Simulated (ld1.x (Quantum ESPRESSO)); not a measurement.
# Pseudopotential generation for Cu (Z = 29): ultrasoft, PBE, scalar-relativistic.

| Quantity | Value |
| --- | --- |
| Element | copper |
| Generator | ld1.x (Quantum ESPRESSO) 7.5 |
| Type | ultrasoft |
| Functional | PBE |
| Relativity | scalar-relativistic |
| Frozen core | [Ar] |
| Valence charge | 11 |
| Reference configuration | 3d9 4s0 4p0 (charge +2) |
| Partial waves | 4s (bound, empty): rcut 1.60, rcutus 1.95 bohr; 4s channel at 0.85 Ry: rcut 1.60, rcutus 1.95 bohr; 4p (bound, empty): rcut 1.75, rcutus 2.05 bohr; 4p channel at 0.4 Ry: rcut 1.75, rcutus 2.05 bohr; 3d (bound): rcut 1.15, rcutus 1.30 bohr; 3d channel at -1.75 Ry: rcut 1.15, rcutus 1.30 bohr |
| Local potential | all-electron potential smoothed inside 1.75 bohr (lloc = -2) |
| Core correction | a·sin(br)/r model core inside 0.85 bohr |
| Augmentation charge | PSQ, radius 0.95 bohr |

All-electron outer shells of the reference configuration (PBE, scalar-relativistic, ld1.x):

| shell | level (eV) | outermost node (bohr) | outermost maximum (bohr) |
| --- | --- | --- | --- |
| 3p | -97.62 | 0.26 | 0.62 |
| 3d | -29.63 | – | 0.60 |
| 4s | -22.35 | 0.88 | 1.95 |
| 4p | -15.35 | 0.95 | 2.36 |

What the tests gave:

```json
{"Cutoffs needed": "70 Ry and 120 Ry (the cutoffs (Ry, on a coarse ladder) from which the occupation-weighted sum of valence levels, in a spherical-Bessel basis at the reference potential, stays within 10 and 1 mRy of its value at 400 Ry)", "Ghost test": "no extra level below or beside the all-electron valence levels (s, p, d, f tested) (spherical-Bessel basis up to 400 Ry, 20 bohr box)", "Largest excitation error": "-1184 meV (all-electron minus pseudo) for 3d7 4s0 4p0, out of 7 test configurations", "Lowest eigenvalue of the overlap operator": "0.47 (s channel)", "Density cutoff estimated by the generator": "440 Ry"}
```

Generation and tests took about 1.3 s on one core of a shared server CPU.
